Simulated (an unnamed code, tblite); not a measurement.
Cost and result up the ladder for (H2Al-mu-OMe)2 (C2H10Al2O2) (16 atoms). Total charge 0; singlet. Geometry: PBE-D4/def2-SVP.

Cartesian coordinates in Å:
```
Al 0.484 0.664 1.176
H -0.382 0.589 2.521
H 1.874 1.457 1.105
O -0.487 1.049 -0.391
C -0.597 2.305 -1.058
Al -0.482 -0.663 -1.176
H 0.386 -0.587 -2.519
H -1.872 -1.456 -1.104
O 0.488 -1.048 0.392
C 0.595 -2.306 1.056
H 0.120 3.033 -0.624
H -1.625 2.710 -0.954
H -0.362 2.190 -2.137
H 1.591 -2.759 0.869
H -0.191 -3.001 0.693
H 0.460 -2.175 2.151
```

The unnamed code on 4 threads of AMD EPYC 9R45 on a shared host; xTB runs through tblite. Times are rough, summed over both states, and most runs start from the orbitals of an earlier one. PBE0-D4/def2-TZVP serves as the yardstick here, not as an exact answer. Differences are given only for rows in sets of like size (and for xTB, whose basis is part of the method), since another set adds its own error. The other state is a doublet.

The xTB rows come from tblite. Correlated methods freeze 14 core orbitals. The rows differ in basis, and correlated rows in double-zeta sets carry the largest basis error. In CCSD on the charge 1 doublet the largest single amplitude is 0.42, so its Hartree–Fock determinant may place the open shell otherwise than the density functionals do.

Run but left out: HF/def2-SVP, MP2/def2-SVP (charge +1 doublet: a determinant that CCSD turns far, T1 0.060); PBE-D4/def2-TZVP, revPBE-D4/def2-TZVP (charge +1 doublet: an occupied level 0.52 eV above an empty one).

Correlated methods converge slowly with the basis, most of all in double-zeta sets.

Raw xTB energies of ions are shifted by several eV.

```json
{"level": "GFN2-xTB", "functions": "44", "wall time": "–", "vertical IE (eV)": "13.06", "difference from PBE0-D4/def2-TZVP (eV)": "3.15", "remarks": "–"}
{"level": "GFN1-xTB", "functions": "54", "wall time": "–", "vertical IE (eV)": "13.70", "difference from PBE0-D4/def2-TZVP (eV)": "3.79", "remarks": "–"}
{"level": "PBE0-D4/def2-TZVP", "functions": "258", "wall time": "5 s", "vertical IE (eV)": "9.91", "difference from PBE0-D4/def2-TZVP (eV)": "0.00", "remarks": "–"}
{"level": "CCSD(T)/def2-SVP", "functions": "142", "wall time": "33 s", "vertical IE (eV)": "10.08", "difference from PBE0-D4/def2-TZVP (eV)": "–", "remarks": "large T1 (0.060) (+1 doublet), spin-contaminated (⟨S²⟩ 0.83) (+1 doublet)"}
```
